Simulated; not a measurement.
The numbers below are computed, except where a source is named.
All-electron atom: the tantalum ion Ta44+ in [Ar] 3d10 4s1.

Code: a radial shooting solver on a logarithmic mesh with Libxc functionals. Model: scalar-relativistic Kohn-Sham, AM05, spin-polarised, spherical densities, point nucleus; open shells are filled with parallel spins first (spin-orbit coupling, left out, can overturn this in heavy ions).

Energy parts (hartree):
part                       energy
total                 -14281.9305
kinetic                15805.5999
electron-nucleus      -32628.9346
Hartree                 2766.5687
exchange-correlation    -225.1646

Orbitals (lengths in bohr, moments of r in powers of bohr; <r^-3> diverges for s and p1/2):
| orbital | occ. | eigenvalue (hartree) | <r^-3> |
|---|---|---|---|
| 1s up | 1 | -2554.453 | - |
| 1s down | 1 | -2554.405 | - |
| 2s up | 1 | -504.0415 | - |
| 2s down | 1 | -504.0113 | - |
| 2p up | 3 | -451.7806 | 18820 |
| 2p down | 3 | -451.7512 | 18820 |
| 3s up | 1 | -172.3397 | - |
| 3s down | 1 | -172.2905 | - |
| 3p up | 3 | -156.7209 | 4369 |
| 3p down | 3 | -156.6687 | 4373 |
| 3d up | 5 | -139.1692 | 569.5 |
| 3d down | 5 | -139.1232 | 569.9 |
| 4s up | 1 | -84.52353 | - |
| 4s down | 0 | -84.16015 | - |
| 4p up | 0 | -78.54739 | 1499 |
| 4p down | 0 | -78.18697 | 1502 |
| 4d up | 0 | -71.68838 | 192.8 |
| 4d down | 0 | -71.34665 | 193.4 |
| 4f up | 0 | -65.36404 | 47.34 |
| 4f down | 0 | -65.08855 | 47.76 |
| 5s up | 0 | -50.19562 | - |

The highest occupied level is 4s up at -2300.0 eV. The density falls to 0.001 e/bohr^3 at r = 0.89 bohr. For comparison, the ionisation energy in NIST's Atomic Spectra Database is 2315 eV (semi-empirical). In exact Kohn-Sham theory the highest level is minus the ionisation energy, but local and semilocal functionals leave it too shallow, through self-interaction and a potential that decays too fast; potentials with the right tail come closer.

Cost: the calculation behind this took 0.11 s on one thread (processor not recorded).
